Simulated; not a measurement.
Basis sets compared for Tm(CH2SiH3)3 (C₃H₁₅Si₃Tm). Charge 0, multiplicity 3. Geometry PBE-D4/def2-SVP. The program on 4 threads of Arm Neoverse V2 on a shared host; times are rough, and most runs start from earlier orbitals.

```xyz
22

Tm    0.011    0.131    0.088
C     0.782    0.208   -2.154
Si    1.679   -1.388   -1.936
H    -0.012    0.164   -2.929
H     1.454    1.072   -2.344
H     1.391   -1.761   -0.437
H     1.148   -2.590   -2.669
H     3.184   -1.383   -1.962
C    -2.231   -0.688    0.161
Si   -3.477    0.623   -0.286
H    -2.281   -1.543   -0.552
H    -2.397   -1.082    1.192
H    -3.313    1.828    0.619
H    -3.234    1.113   -1.696
H    -4.938    0.230   -0.206
C     1.341    1.595    1.483
Si    1.951    0.168    2.483
H     2.131    2.186    0.977
H     0.657    2.274    2.038
H     1.070   -1.029    2.005
H     3.347   -0.288    2.151
H     1.737    0.159    3.974
```

In the def2 sets Tm takes a core potential; there is no spin–orbit coupling. With an open 4f shell the SCF may have ended on a state above the lowest.

```
           level  functions  energy (Eh)  HOMO (eV)  LUMO (eV)  wall time
 PBE-D4/def2-SVP        252   -2076.6977      -5.12      -4.59       51 s
PBE0-D4/def2-SVP        252   -2076.5073      -6.35      -2.83    2.6 min
```

Estimate the rows for PBE-D4/def2-TZVP, PBE0-D4/def2-TZVP (with forces).


```tsv
level	functions	energy (Eh)	HOMO (eV)	LUMO (eV)	wall time
PBE-D4/def2-TZVP	390	-2077.1861	-5.22	-4.69	76 s
PBE0-D4/def2-TZVP (with forces)	390	-2076.9830	-6.38	-2.85	9 min
```
